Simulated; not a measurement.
CH7AlSiTe can be A, `[CH3][AlH][Te][SiH3]`, or B, `[SiH3][CH2][AlH][TeH]`.

Calculated with an electronic-structure code (gas phase, PBE0-D4/def2-TZVP geometries, no zero-point term in ΔE). CBS: MP2 limit from def2 TZ/QZ plus the TZ coupled-cluster correction, frozen cores. Functionals use def2-TZVPP. B3LYP here is the variant with VWN-RPA as its local correlation; programs differ in this. def2 core potentials past Kr. For Te outer-core shells are correlated without core-valence functions, which leaves a few kJ/mol of doubt a bond. Each species was taken in one conformer, which may not be the lowest.

Which isomer does CCSD(T)/CBS put lower? Give the gap. (An estimate is asked.)

The program gave: A, by 52.9 kJ/mol.

Give E(B) − E(A) in kJ/mol with CCSD(T)/def2-TZVPP, PBE-D4, PBE0-D4, ωB97M-V, r2SCAN-D4, CCSD/def2-TZVPP, B3LYP. (An estimate is asked.)

The calculation gave: CCSD(T)/def2-TZVPP 48.3, PBE-D4 55.1, PBE0-D4 55.5, ωB97M-V 50.1, r2SCAN-D4 53.4, CCSD/def2-TZVPP 47.7, B3LYP 51.4. None reverses the order clearly.

Largest T1 diagnostic: 0.011.

Wall-clock times of runs on species here (11 atoms): PBE-D4/def2-TZVPP single point (2 runs), 3.1 to 3.3 s each; CCSD(T)/def2-TZVPP single point (2 runs), 3.9 to 4.3 min each. They ran on 4 threads of Arm Neoverse V1. The hosts were shared, and the program was a development build.
